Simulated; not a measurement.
Reaction (formal exchange of groups at the Se–Si bond): `CO[SiH](F)[SeH]` + `CBC` → `CB(C)[SeH]` + `CO[SiH2]F`

Isolated molecules relaxed with PBE0-D4/def2-TZVP; ΔE leaves out vibrations. CCSD(T)/CBS adds triple-zeta CCSD(T) − MP2 to the extrapolated MP2 energy (def2 sets, frozen cores). DFT in def2-TZVPP. For Se outer-core shells are correlated without core-valence functions, which leaves a few kJ/mol of doubt a bond. Scalar relativity is left out up to krypton. One conformer a species, not always the lowest.

`CO[SiH](F)[SeH]`:

Cartesian coordinates in Å:
```
C -0.667 1.402 0.159
O 0.560 0.703 0.187
Si 0.749 -0.890 0.421
F 2.308 -1.131 0.249
Se -0.446 -2.136 -1.043
H -1.119 1.443 1.155
H -0.464 2.419 -0.177
H -1.375 0.932 -0.531
H 0.348 -1.336 1.773
H 0.106 -1.406 -2.193
```

`CBC`:

Z-matrix (Å, degrees):
```
C
B 1 1.558
H 1 1.093 2 113.7
H 1 1.102 2 105.5 3 114.6
H 1 1.092 2 115.1 3 -128.0
C 2 1.557 1 123.5 3 143.0
H 2 1.204 1 118.3 3 -36.9
H 6 1.102 2 105.4 1 -101.6
H 6 1.093 2 113.8 1 143.8
H 6 1.093 2 115.0 1 15.7
```

`CB(C)[SeH]`:

```xyz
11

C     1.545   -0.048   -0.132
B     0.042    0.274    0.166
C    -1.109   -0.667   -0.319
Se   -0.312    1.908    1.143
H     2.255    0.746    0.109
H     1.833   -0.937    0.444
H     1.678   -0.323   -1.184
H    -0.829   -1.722   -0.224
H    -1.256   -0.494   -1.393
H    -2.073   -0.514    0.168
H    -1.773    1.776    1.221
```

`CO[SiH2]F`:

Z-matrix (Å, degrees):
```
C
O 1 1.412
H 1 1.094 2 110.6
H 1 1.091 2 108.3 3 119.2
H 1 1.096 2 111.7 3 -121.3
Si 2 1.623 1 125.2 3 82.5
F 6 1.598 2 111.1 1 -70.1
H 6 1.474 2 106.8 1 172.1
H 6 1.483 2 110.6 1 47.2
```

CCSD(T)/CBS gives -6.1 kcal/mol.

(1) Another level gave -5.9 kcal/mol. Which?
A. CCSD(T)/def2-TZVPP
B. ωB97M-V/def2-TZVPP
C. revPBE-D4/def2-TZVPP
D. RPA@PBE/def2-TZVPP

Largest T1 diagnostic among the species: 0.011.

Answers

(1) C. revPBE-D4 -5.9, ωB97M-V -4.8, CCSD(T)/def2-TZVPP -7.2, RPA@PBE/def2-TZVPP -8.3 kcal/mol.

At CCSD(T), def2-SVP lies −3.5 kcal/mol from the extrapolated value and def2-TZVPP −1.2 kcal/mol. Leaving LDA and LC-ωPBE aside and taking each functional with its dispersion term where it has one, the values, not all of them listed here, spread over 1.4 kcal/mol, from B2PLYP to BHLYP-D4. In def2-TZVPP, CCSD(T) changes the Hartree–Fock value by −2.8 kcal/mol (the triples alone add −0.5 kcal/mol) and MP2 changes it by −3.1 kcal/mol.

CCSD(T)/CBS has its own doubt, a few kJ/mol and more with outer-core shells, so smaller differences from it don't rank the levels.

Wall-clock times of runs on species here (9 to 11 atoms): LC-wPBE/def2-TZVPP single point (2 runs), 2 to 2.1 s each on 4 threads; PBE-D4/def2-TZVPP single point (4 runs), 1.8 to 3 s each on 2 to 4 threads; BHLYP-D4/def2-TZVPP single point (4 runs), 2.5 to 3.6 s each on 2 to 4 threads; B97M-V/def2-TZVPP single point (4 runs), 6 to 11 s each on 2 to 4 threads; PBE0-D4/def2-TZVP relaxation (4 runs), 31 to 41 s each on 2 to 4 threads; PBE0-D4/def2-TZVP vibrational analysis (4 runs), 88 s to 2.1 min each on 2 to 4 threads. They ran on Arm Neoverse V2 or Intel Xeon Platinum 8488C (where recorded). Some hosts were shared, so the times are rough. The program was a development build.
